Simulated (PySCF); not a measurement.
## Spinor energies of Ac²⁺ (actinium, charge +2)

Start: [Rn] 7s1; 7s1/2 filled at m_j = +1/2. Calculated with PySCF 2.14 in dyall-v2z (26s23p17d10f, 250 functions): generalised Hartree-Fock with the X2C-1e Hamiltonian and a Gaussian nucleus; one run each with spin-orbit coupling (SO) switched off, then screened by Boettger's factors.

```csv
spinor shell,electrons,"ε, spin-free (eV)","ε, screened SO (eV)",weight of nominal j (screened SO),"rms radius, screened SO (bohr)"
1s1/2,2,-107426.4,-107362.1,1.000,0.0161
2s1/2,2,-20017.9,-19997.3,1.000,0.0650
2p1/2,2,-16855.7,-19239.3,1.000,0.0546
2p3/2,4,-16855.7,-15985.6,1.000,0.0638
3s1/2,2,-5085.1,-5078.3,1.000,0.166
3p1/2,2,-4187.7,-4734.9,1.000,0.158
3p3/2,4,-4187.7,-3982.6,1.000,0.176
3d3/2,4,-3346.2,-3436.7,1.000,0.153
3d5/2,6,-3346.2,-3281.2,1.000,0.158
4s1/2,2,-1318.8,-1316.4,1.000,0.359
4p1/2,2,-1020.5,-1162.0,1.000,0.359
4p3/2,4,-1020.5,-966.60,1.000,0.395
4d3/2,4,-696.83,-718.07,1.000,0.397
4d5/2,6,-696.83,-680.92,1.000,0.408
4f5/2,6,-348.60,-352.66,1.000,0.407
4f7/2,8,-348.60,-343.47,1.000,0.412
5s1/2,2,-307.81,-307.05,1.000,0.760
5p1/2,2,-214.87,-246.40,1.000,0.798
5p3/2,4,-214.87,-202.62,1.000,0.878
5d3/2,4,-107.04,-110.66,1.000,1.01
5d5/2,6,-107.04,-104.00,1.000,1.04
6s1/2,2,-64.195,-64.058,1.000,1.71
6p1/2,2,-39.281,-44.812,1.000,1.90
6p3/2,4,-39.281,-37.160,1.000,2.13
7s1/2,1,-16.676,-16.679,1.000,4.09
```

```json
{"quantity": "E (hartree)", "spin-free": "-25680.73243", "screened SO": "-25747.90830"}
{"quantity": "M_J", "spin-free": "1/2", "screened SO": "1/2"}
{"quantity": "⟨J²⟩", "spin-free": "0.751", "screened SO": "0.751"}
{"quantity": "⟨L²⟩", "spin-free": "0.000", "screened SO": "0.352"}
{"quantity": "⟨S²⟩", "spin-free": "0.751", "screened SO": "1.105"}
```

Breit and QED terms are absent; they matter most for the inner s and p1/2 levels.

Densities and radii are taken from the X2C orbitals without a picture-change correction, which distorts them close to the nucleus.

Without spin-orbit coupling the j labels of p, d and f shells carry no meaning; the spin-free column gives the mean over the occupied spinors of each nl shell.

Time and hardware: of two timed runs behind this, the shorter needed 36 s of wall time and the longer 52 s, on 4 threads of Arm Neoverse V2. The hosts were shared with other jobs. Work shared with other runs, such as the integrals, isn't counted.
